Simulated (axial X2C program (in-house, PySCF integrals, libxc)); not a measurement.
## NhH: cheaper levels and CCSD(T), 2c

Computed with an axial X2C code built on PySCF integrals. Two-component (2c) means X2C with spin–orbit coupling and atomic mean-field two-electron Coulomb and Gaunt terms. Basis: Nh dyall-cv3z [14s16p11d8f1g], H dyall-v3z [6s2p1d] (cores contracted in-house); Gaussian nuclei, density fitting, unrestricted open shells. Masses: Nh 286 u (mass number), H 1.008 u.

State: Ω = 0 (closed shell); fragments Nh + H.

```tsv
level	Re (Å)	ωe (cm⁻¹)	De (eV)
PBE0	1.763	1508.5	1.48
HF	1.709	1685.2	0.459
MP2	1.759	1501.7	1.29
CCSD	1.771	1441.7	1.41
PBE	1.810	1374.9	1.60
```

Correlated methods: 14 electrons correlated (number of frozen shells: Nh 6 s, 5 p, 3 d, 2 f; H none), 182 virtual spin orbitals or spinors in MP2, 110 natural virtuals in coupled cluster.

CCSD(T), same Hamiltonian and basis:

Re = 1.782 Å, ωe = 1394.6 cm⁻¹, De = 1.47 eV; T1 = 0.013 (Lee–Taylor normalisation).

Task: Give the differences from CCSD(T) in the columns below.

Result: 

```tsv
level	ΔRe (Å)	Δωe (cm⁻¹)	ΔDe (eV)
PBE0	-0.019	114	0.01
HF	-0.073	291	-1.01
MP2	-0.023	107	-0.18
CCSD	-0.011	47	-0.06
PBE	0.028	-20	0.13
```

Occupations by symmetry block were frozen at the best pattern of an incomplete PBE0 search. The closed shell is kept restricted, so the energy runs too high when the bond is stretched far. Dissociation energies refer to the lowest single-determinant-based atoms at the same level and basis. CCSD and (T) use frozen natural virtuals with an MP2 correction for the truncation; (T) itself is uncorrected, so its De runs slightly low. The functionals have no current-density term, which raises determinants with orbital currents, atoms included.

Timing: 5 timed runs behind this (inputs of 2 atoms) took 3.8 s to 2 min of wall time each (median 5.8 s), on one thread of Intel Xeon at 2.3 GHz. The hosts were shared with other jobs, which can slow a run.
